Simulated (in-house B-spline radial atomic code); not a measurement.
Whole-atom quantities along the 2-electron series, configuration 1s2. Computed with an all-electron radial atomic-structure program (B-spline basis): non-relativistic Hartree-Fock, average of the configuration, point nuclei.

For ions that NIST doesn't list, the configuration is carried over from the isoelectronic series.

This level leaves out relativity, spin-orbit splitting included, which matters for heavy ions.

```csv
ion,Z,E/Z² (Eh),Σ<r²> (bohr²),n(0)/Z³ (bohr⁻³),Lamb diamagnetic shielding (ppm),repulsion over attraction
Ds108+,110,-0.99433,0.00049948,0.63276,3894.01,0.0028398
Rg109+,111,-0.99438,0.00049049,0.6328,3929.51,0.0028142
Cn110+,112,-0.99443,0.00048174,0.63283,3965.01,0.0027891
Fl112+,114,-0.99453,0.00046493,0.6329,4036.01,0.0027402
Mc113+,115,-0.99457,0.00045685,0.63293,4071.51,0.0027164
Lv114+,116,-0.99462,0.00044898,0.63296,4107.01,0.002693
Ts115+,117,-0.99467,0.00044131,0.63299,4142.51,0.00267
Og116+,118,-0.99471,0.00043384,0.63303,4178.01,0.0026473
```

**Question.** With what power of Z does the column «Σ<r²> (bohr²)» change over this range?

**Answer.** A fit of the logarithm of its size against log Z from Z = 110 to 118 has slope -2.01. Unscreened non-relativistic hydrogenic orbitals would give -2.

Time and hardware: 8 timed runs behind this took 0.01 to 0.04 s of wall time each (median 0.02 s), on one thread (processor not recorded).
